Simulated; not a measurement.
Values are calculated unless marked as measured or tabulated.
Species: Hf4+. Configuration: [Xe] 4f13 6p1 (not the ground configuration).

Level of theory: Dirac Kohn-Sham, AM05, spin-unpolarised, spherical densities, finite nucleus; open shells fill j = l - 1/2 first; Fermi nuclear charge, rms radius 5.347 fm (a radial shooting solver on a logarithmic mesh with Libxc functionals).

Energy parts (eV):
part                       energy
total                  -410425.24
kinetic                 458851.72
electron-nucleus      -1018517.92
Hartree                 157375.61
exchange-correlation     -8134.65

Orbitals (lengths in bohr, moments of r in powers of bohr; <r^-3> diverges for s and p1/2):
| orbital | occ. | eigenvalue (eV) | <r^-3> |
|---|---|---|---|
| 1s1/2 | 2 | -65181.03 | - |
| 2s1/2 | 2 | -11188.65 | - |
| 2p1/2 | 2 | -10692.67 | - |
| 2p3/2 | 4 | -9502.523 | 14830 |
| 3s1/2 | 2 | -2592.809 | - |
| 3p1/2 | 2 | -2372.209 | - |
| 3p3/2 | 4 | -2117.227 | 3315 |
| 3d3/2 | 4 | -1742.295 | 570.8 |
| 3d5/2 | 6 | -1686.638 | 490.1 |
| 4s1/2 | 2 | -566.4244 | - |
| 4p1/2 | 2 | -475.9591 | - |
| 4p3/2 | 4 | -417.1964 | 763.8 |
| 4d3/2 | 4 | -268.0910 | 114.5 |
| 4d5/2 | 6 | -257.2831 | 96.33 |
| 4f5/2 | 6 | -72.4385 | 16.81 |
| 4f7/2 | 7 | -70.5963 | 16.05 |
| 5s1/2 | 2 | -117.0785 | - |
| 5p1/2 | 2 | -90.1778 | - |
| 5p3/2 | 4 | -81.2839 | 114.8 |
| 5d3/2 | 0 | -44.9456 | 10.64 |
| 5d5/2 | 0 | -43.9572 | 8.929 |
| 5f5/2 | 0 | -18.5455 | 0.5104 |
| 5f7/2 | 0 | -18.4915 | 0.5058 |
| 6s1/2 | 0 | -38.4403 | - |
| 6p1/2 | 1 | -31.3875 | - |
| 6p3/2 | 0 | -29.6794 | 22.69 |
| 7p1/2 | 0 | -16.1340 | - |

The highest occupied level is 6p1/2 at -31.388 eV. The configuration is held as typed, so some empty levels lie below it. Summed over all electrons, <r^2> = 35.66 bohr^2, which gives a Langevin (diamagnetic) susceptibility term of -28.2 x 10^-6 cm^3/mol.

Run time: the run behind this took 0.17 s on one thread of Arm Neoverse V2. The host was shared, so the time is rough.
